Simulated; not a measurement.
The input (input.yaml):

```yaml
crystal:
  periodic: [false, false, false]
  atoms:
    - { symbol: B, position_ang: [0.0, 0.0, 0.0] }
    - { symbol: C, position_ang: [0.0, 0.0, 1.95] }
    - { symbol: H, position_ang: [-0.9996, -0.3092, 2.3205] }
    - { symbol: H, position_ang: [0.7676, -0.7111, 2.3205] }
    - { symbol: H, position_ang: [0.232, 1.0203, 2.3205] }
    - { symbol: O, position_ang: [1.2211, 0.0, -0.705] }
    - { symbol: H, position_ang: [1.5209, -0.9519, -0.8599] }
    - { symbol: Cl, position_ang: [-1.6108, 0.0, -0.93] }
    - { symbol: O, position_ang: [-0.219, -1.6079, 0.5392] }
    - { symbol: H, position_ang: [-0.6224, -2.1606, -0.2037] }
    - { symbol: H, position_ang: [-0.1495, -1.0979, 1.5797] }
basis:
  gaussian: { orbitals: def2-SVP }
hamiltonian:
  xc: pbe0
relax:
  f_tol: 0.15
  max_steps: 25
  restrain:
    - { distance: [0, 8], at: 1.41, k: 30.0 }
    - { distance: [10, 1], at: 1.11, k: 30.0 }
    - { distance: [0, 1], at: 2.8, k: 30.0 }
    - { distance: [10, 8], at: 2.21, k: 30.0 }
```

Command:

```bash
$ dft run input.yaml --threads 2 --pin off --max-ram 3072MiB --backend cpu --events-out ev --progress --plain --runs-dir out
```

Hardware: 2 threads of Arm Neoverse V2, with other jobs on the host.

Q: Roughly how long does this run take, and how much memory?

A: 26 s, with a peak of 0.22 GiB, for 11 ionic steps.
